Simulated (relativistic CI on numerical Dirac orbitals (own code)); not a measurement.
Forbidden lines of Ac⁵¹⁺

Computed by Dirac-Coulomb-Breit CI, KLI orbitals optimised for each configuration, a model potential for QED, unscaled Slater integrals (own radial code, finite nucleus).

CI space (outside the closed core [Ar] 3d10): 4s2 4p6 4d2, 4s2 4p6 4d 4f, 4s2 4p5 4d3, 4s2 4p5 4d2 4f, 4s 4p6 4d3, 4s 4p6 4d2 4f, 4s2 4p6 4f 5s, 4s2 4p6 4d 5s, 4s2 4p6 4d 5p, 4s2 4p6 4d 5d, 4p6 4d3 4f, 4s2 4p5 4d2 5s, 4s2 4p6 4d 5f, 4s 4p6 4d 4f 5s, 4s2 4p6 4d 5g, 4s2 4p6 5s 5p, 4s2 4p5 4d2 5d, 4s 4p6 4d2 5s, 4s2 4p6 4d 6s, 4s2 4p6 4d 6d, 4s2 4p6 4f2, 4s2 4p5 4f3, 4s 4p6 4f3, 4p6 4d4, 4p5 4d5, 4p5 4d4 4f, 4s2 4p6 4f 5p, 4s2 4p5 4f2 5p, 4s 4p6 4f2 5p, 4s2 4p6 5s2, 4s2 4p5 4f 5s2, 4s 4p6 4f 5s2, 4s2 4p6 5p2, 4s2 4p5 4f 5p2, 4s 4p6 4f 5p2, 4p6 4d3 5s, 4p5 4d4 5s, 4p5 4d3 4f 5s, 4s 4p6 4d 5s2, 4s 4p5 4d 4f 5s2, 4p6 4d 4f 5s2. Double excitations out of closed p, d and f shells are left out; levels of such configurations are missing from the list, as are those of other unlisted configurations, and high levels can miss mixing partners. These lack a partner that the ground configuration has and come out too high: 4s2 4p5 4d2 5s, 4s2 4p5 4d2 5d, 4s 4p6 4d2 5s.

```tsv
λ vac (Å)	Lower	Upper	Type	A (s⁻¹)	gf	Branching (%)
45.723	4s2 4p6 4d2 3F_4 [7]	4s2 4p6 4d 4f 3H°_6 [84]	M2	2.07e+04	8.44e-08	2.4
45.910	4s2 4p6 4d2 1G_4 [6]	4s2 4p5 4d3 3H°_6 [54]	M2	3.52e+04	1.44e-07	7.4
46.628	4s2 4p5 4d3 3I°_7 [47]	4s2 4p5 4d2 4f 3L_9 [223]	M2	3.48e+04	2.16e-07	65.2
49.302	4s2 4p5 4d3 3G°_5 [44]	4s2 4p5 4d3 3I°_6 [181]	M1	4.19e+06	1.99e-05	2.8
49.488	4s2 4p5 4d3 3I°_7 [47]	4s2 4p5 4d3 3I°_6 [181]	E2	3.01e+06	1.44e-05	2.0
49.488	4s2 4p5 4d3 3I°_7 [47]	4s2 4p5 4d3 3I°_6 [181]	M1	7.77e+07	3.71e-04	52.6
49.824	4s2 4p5 4d3 3D°_2 [43]	4s2 4p5 4d3 3P°_0 [171]	E2	7.44e+06	2.77e-06	5.2
50.288	4s2 4p5 4d3 3P°_1 [45]	4s2 4p5 4d3 3P°_0 [171]	M1	2.58e+07	9.78e-06	18.0
50.984	4s2 4p5 4d3 3H°_6 [54]	4s2 4p5 4d3 3I°_6 [181]	E2	4.01e+06	2.03e-05	2.7
50.984	4s2 4p5 4d3 3H°_6 [54]	4s2 4p5 4d3 3I°_6 [181]	M1	3.96e+07	2.00e-04	26.8
52.012	4s2 4p5 4d3 3D°_1 [53]	4s2 4p5 4d3 3P°_0 [171]	M1	5.14e+07	2.09e-05	35.9
52.622	4s2 4p5 4d3 1D°_2 [57]	4s2 4p5 4d3 3P°_0 [171]	E2	3.50e+06	1.45e-06	2.4
54.276	4s2 4p6 4d 4f 3H°_5 [66]	4s2 4p5 4d3 3I°_6 [181]	M1	6.85e+06	3.93e-05	4.6
55.789	4s2 4p5 4d3 3P°_1 [67]	4s2 4p5 4d3 3P°_0 [171]	M1	7.77e+06	3.62e-06	5.4
56.477	4s2 4p5 4d3 3D°_1 [70]	4s2 4p5 4d3 3P°_0 [171]	M1	7.33e+06	3.51e-06	5.1
58.770	4s2 4p5 4d3 3S°_1 [75]	4s2 4p5 4d3 3P°_0 [171]	M1	2.53e+07	1.31e-05	17.7
69.570	4s2 4p6 4d 4f 3D°_1 [92]	4s2 4p5 4d3 3P°_0 [171]	M1	3.03e+06	2.20e-06	2.1
197.99	4s2 4p6 4d2 3P_1 [5]	4s2 4p6 4d2 1S_0 [9]	M1	2.18e+06	1.28e-05	99.5
210.82	4s2 4p5 4d3 3G°_5 [19]	4s2 4p5 4d3 3H°_6 [54]	M1	1.54e+05	1.33e-05	32.3
213.52	4s2 4p5 4d3 5G°_6 [42]	4s2 4p6 4d 4f 3H°_6 [84]	M1	1.17e+05	1.04e-05	13.7
214.53	4s2 4p5 4d3 3H°_6 [23]	4s2 4p5 4d3 3H°_6 [54]	M1	5.53e+04	4.96e-06	11.6
217.86	4s2 4p6 4d2 3F_3 [3]	4s2 4p6 4d2 1D_2 [8]	M1	2.11e+05	7.50e-06	13.9
222.65	4s2 4p6 4d2 3F_2 [1]	4s2 4p6 4d2 3P_1 [5]	M1	7.35e+04	1.64e-06	12.0
226.10	4s2 4p5 4d3 3G°_5 [44]	4s2 4p6 4d 4f 3H°_6 [84]	M1	4.89e+04	4.87e-06	5.7
230.87	4s2 4p6 4d2 3F_2 [1]	4s2 4p6 4d2 3P_2 [4]	M1	5.20e+05	2.08e-05	99.6
235.15	4s2 4p6 4d2 3F_3 [3]	4s2 4p6 4d2 3F_4 [7]	M1	1.12e+06	8.36e-05	77.4
236.40	4s2 4p5 4d2 4f 5K_8 [192]	4s2 4p5 4d2 4f 5K_9 [353]	M1	6.88e+05	1.09e-04	59.9
236.86	4s2 4p5 4d3 3G°_5 [49]	4s2 4p6 4d 4f 3H°_6 [84]	M1	2.17e+05	2.38e-05	25.3
238.80	4s2 4p5 4d3 5G°_5 [39]	4s2 4p5 4d3 3H°_6 [78]	M1	7.73e+05	8.59e-05	41.6
239.82	4s2 4p6 4d2 3P_2 [4]	4s2 4p6 4d2 1D_2 [8]	M1	9.06e+05	3.91e-05	59.6
245.79	4s2 4p5 4d3 3H°_6 [23]	4s2 4p5 4d3 3I°_7 [47]	M1	3.86e+05	5.25e-05	99.8
249.38	4s2 4p6 4d2 3P_1 [5]	4s2 4p6 4d2 1D_2 [8]	M1	4.00e+05	1.86e-05	26.3
253.59	4s2 4p5 4d3 5G°_6 [42]	4s2 4p5 4d3 3H°_6 [78]	M1	7.15e+05	8.96e-05	38.5
255.69	4s2 4p6 4d2 3F_2 [1]	4s2 4p6 4d2 3F_3 [3]	M1	1.10e+06	7.52e-05	100.0
257.80	4s2 4p5 4d3 3G°_5 [28]	4s2 4p5 4d3 3H°_6 [54]	M1	2.29e+05	2.97e-05	48.0
262.23	4s2 4p5 4d3 3G°_5 [19]	4s2 4p5 4d3 5G°_6 [42]	M1	2.10e+05	2.82e-05	21.2
267.98	4s2 4p5 4d3 3H°_6 [23]	4s2 4p5 4d3 5G°_6 [42]	M1	6.52e+05	9.13e-05	65.7
271.53	4s2 4p5 4d3 3G°_5 [44]	4s2 4p5 4d3 3H°_6 [78]	M1	1.90e+05	2.72e-05	10.2
272.89	4s2 4p6 4d2 1G_4 [6]	4s2 4p6 4d2 3F_4 [7]	M1	3.26e+05	3.28e-05	22.5
277.28	4s2 4p5 4d3 3I°_7 [47]	4s2 4p5 4d3 3H°_6 [78]	M1	8.21e+04	1.23e-05	4.4
283.23	4s2 4p6 4d2 3P_0 [2]	4s2 4p6 4d2 3P_1 [5]	M1	5.35e+05	1.93e-05	87.7
298.00	4s2 4p5 4d2 4f 3L_9 [223]	4s2 4p5 4d2 4f 5K_9 [353]	M1	2.66e+05	6.73e-05	23.2
308.69	4s2 4p5 4d3 3G°_5 [59]	4s2 4p6 4d 4f 3H°_6 [84]	M1	2.58e+05	4.79e-05	30.0
339.09	4s2 4p5 4d3 3G°_5 [28]	4s2 4p5 4d3 5G°_6 [42]	M1	1.28e+05	2.87e-05	12.9
390.00	4s2 4p6 4d 4f 3H°_5 [66]	4s2 4p6 4d 4f 3H°_6 [84]	M1	1.31e+05	3.89e-05	15.3
```

Terms are leading LS components. Brackets give the number of a level in order of energy, since labels repeat. The list gives strong lines, with weight on those to low levels, among the lowest 400 of 8130 levels, so that lines to higher ones, which can be the strongest, are missing. Levels whose partners in the same complex of configurations lie outside the list can be far off, and so can their lines. Rates are taken at the computed energies, electric ones in the length gauge.

At this charge energies of transitions that change n are usually good to better than 1 %, and those within a shell (Δn = 0) to a few per cent.

LS names give the leading component of a level, which can be under half, so a name can repeat, a term be missing and a line seem to break the LS rules.

The run behind this took 14 s on one thread of Intel Xeon Platinum 8375C (Ice Lake). The host was shared, so the time is rough.
